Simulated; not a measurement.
Consider the ligand exchange at the Al–N bond: `[NH2][AlH][Br]` + CH₃OH → `C[O][AlH][Br]` + NH₃.

Isolated molecules relaxed with PBE0-D4/def2-TZVP; ΔE leaves out vibrations. CCSD(T)/CBS is the MP2 limit (def2-TZVPP, def2-QZVPP) plus CCSD(T) − MP2 in def2-TZVPP, frozen cores. This one scheme is used for every species. Functionals use def2-TZVPP. For Br outer-core shells are correlated without core-valence functions, which leaves a few kJ/mol of doubt a bond. Scalar relativity is left out up to krypton. One conformer a species, not always the lowest.

```json
{"species": "`[NH2][AlH][Br]`", "r2SCAN0-D4 energy (Eh)": "-2873.19634"}
{"species": "CH₃OH", "r2SCAN0-D4 energy (Eh)": "-115.69182"}
{"species": "`C[O][AlH][Br]`", "r2SCAN0-D4 energy (Eh)": "-2932.36292"}
{"species": "NH₃", "r2SCAN0-D4 energy (Eh)": "-56.54149"}
```

**Question.** Work out ΔE.

**Answer.** ΔE = (-2932.36292) + (-56.54149) − (-2873.19634) − (-115.69182) = -0.01625 Eh = -0.44 eV. CCSD(T)/CBS gives -0.44 eV.

**Question.** What do rigid-rotor, harmonic-oscillator terms from PBE0-D4/def2-TZVP frequencies (298.15 K, 1 bar) make of the CCSD(T)/CBS value? (Best estimate.)

**Answer.** The calculation gave: ΔZPE = -0.01 eV, ΔH = -0.43 eV, ΔS = -7 J/(mol·K), ΔG = -0.41 eV.

Largest T1 diagnostic among the species: 0.010.

Leaving LDA and LC-ωPBE aside and taking each functional with its dispersion term where it has one, the values, not all of them listed here, spread over 0.06 eV, from BLYP-D4 to HSE06-D4.

Wall-clock times of runs on species here (4 to 8 atoms): LC-wPBE/def2-TZVPP single point, 0.75 s on 2 threads; r2SCAN0-D4/def2-TZVPP single point (4 runs), 0.86 to 5.5 s each on 2 to 4 threads; MP2/def2-QZVPP single point (2 runs), 15 to 16 s each on 2 to 4 threads; PBE0-D4/def2-TZVP vibrational analysis (4 runs), 7.5 to 93 s each on 2 to 4 threads. They ran on AMD EPYC 7R13 or Arm Neoverse V2 (where recorded). Some hosts were shared with other jobs. The program was a development build.
